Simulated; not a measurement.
Species: GaOH₃, charge 0, singlet. GaOH3 (SMILES [OH][GaH2]).
B3LYP-D3(BJ)/def2-TZVP minimum from the program:
```xyz
5

Ga    -0.2199    -0.2889     0.0206
H      0.0733    -1.3063     1.1612
H     -1.3413    -0.3245    -1.0713
O      0.9170     1.1054    -0.0033
H      0.7497     1.7443    -0.7028
```
Charge 0, spin multiplicity 1.

Quantity: atomisation energy (electronic, to ground-state atoms), in kcal/mol. UHF or UKS for unpaired electrons; spin-orbit terms are left out. Correlated methods leave the cores frozen (noble-gas shells, and filled d and f shells in the p block). No relativity. CBS(X,Y): correlation extrapolated as X^-3, Hartree-Fock from the larger set (Q,5: extrapolated as (X+1)exp(-9√X)). A bracket is a step between two methods taken in the basis named. Where a partner has so few electrons that a lower coupled-cluster level is exact, that level stands in.

CCSD(T)/CBS(cc-pVQZ,cc-pV5Z) + [CCSDT(Q) - CCSD(T)]/cc-pVTZ + [CCSDTQ - CCSDT(Q)]/cc-pVDZ gives 335.1 kcal/mol.

Q: What does PBE/def2-TZVPD give here, and how do the other levels compare?

A: PBE gives 330.3 kcal/mol, 4.8 kcal/mol below it. Differences of the others: CCSD(T)/CBS(cc-pVQZ,cc-pV5Z) -0.1 kcal/mol.
